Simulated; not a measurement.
Consider the formal exchange of groups at a B–N bond: `NB1B[SiH2]1` + CH₄ → `CB1B[SiH2]1` + NH₃.

Gas-phase electronic energies from the program, PBE0-D4/def2-TZVP geometries. CCSD(T)/CBS is the MP2 limit (def2-TZVPP, def2-QZVPP) plus CCSD(T) − MP2 in def2-TZVPP, frozen cores. This one scheme is used for every species. DFT in def2-TZVPP. One conformer a species, not always the lowest.

Problem. Is it downhill or uphill in electronic energy at CCSD(T)/CBS, and by how much? (Best estimate.)

Solution. Computed: Uphill: ΔE = +23.6 kcal/mol.

Problem. What do these levels give: B2PLYP, revPBE, BLYP, r2SCAN, SCS-MP2/def2-TZVPP, HF/def2-QZVPP? (An estimate is asked.)

Solution. The calculation gave: B2PLYP 25.9, revPBE 24.2, BLYP 26.4, r2SCAN 24.9, SCS-MP2/def2-TZVPP 25.1, HF/def2-QZVPP 28.0 kcal/mol.

Largest T1 diagnostic among the species: 0.015.

Leaving LDA and LC-ωPBE aside and taking each functional with its dispersion term where it has one, the values, not all of them listed here, spread over 2.8 kcal/mol, from B97M-V to BHLYP-D4. At CCSD(T), def2-SVP lies +5.8 kcal/mol from the extrapolated value and def2-TZVPP +0.8 kcal/mol. From BLYP to BHLYP (50 % exact exchange), in def2-TZVPP and without D4, ΔE moves by +0.7 kcal/mol.

Wall-clock times of runs on species here (4 to 10 atoms): CCSD(T)/def2-SVP single point (4 runs), 0.2 to 2.2 s each; PBE0-D4/def2-TZVP vibrational analysis (4 runs), 1.7 s to 2 min each. They ran on 2 threads of AMD EPYC 7R13 or Arm Neoverse V2 (where recorded). Some hosts were shared, so the times are rough. The program was a development build.
